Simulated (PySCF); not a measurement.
The aim was a calculation of HS, charge -1, singlet, geometry from GFN2-xTB (a state made from the parent by changing its charge) (in this run its highest filled SCF level lies above zero, so its values depend strongly on the basis, on diffuse functions most of all) with BLYP/def2-SVP, TDA (PySCF).

Here is a job for PySCF.
```python
from pyscf import gto, scf, dft, tdscf

mol = gto.Mole()
mol.atom = '''
    S    -0.000000   -0.000000   -0.078642
    H     0.000000    0.000000    1.258266
'''
mol.basis = 'def2-svp'
mol.charge = -1
mol.spin = 0
mol.verbose = 3
mol.build()

mf = dft.RKS(mol)
mf.xc = 'blyp'
mf.kernel()
td = mf.TDA()
td.nstate = 5
td.kernel()
td.analyze()
```

What the program printed (banner, timings and long lists left out):

```
converged SCF energy = -398.646512419232
<class 'pyscf.tdscf.rks.TDA'> does not have attributes  nstate
Excitation energies (eV)
[ 4.87454292  4.87454292 10.19909434]

** Singlet excitation energies and oscillator strengths **
Excited State   1:      4.87454 eV    254.35 nm  f=0.0010
Excited State   2:      4.87454 eV    254.35 nm  f=0.0010
Excited State   3:     10.19909 eV    121.56 nm  f=0.7796
```

Q: Why isn't this the intended calculation, and what should change?

A: td.nstate is no attribute, so the default of three states ran. The run ends without an error and gives excitation energies of 4.87, 4.87, 10.20 eV, where the correct input gives 4.87, 4.87, 10.20, 12.91, 12.91 eV. Mend: td.nstates.
```diff
 td = mf.TDA()
-td.nstate = 5
+td.nstates = 5
 td.kernel()
```
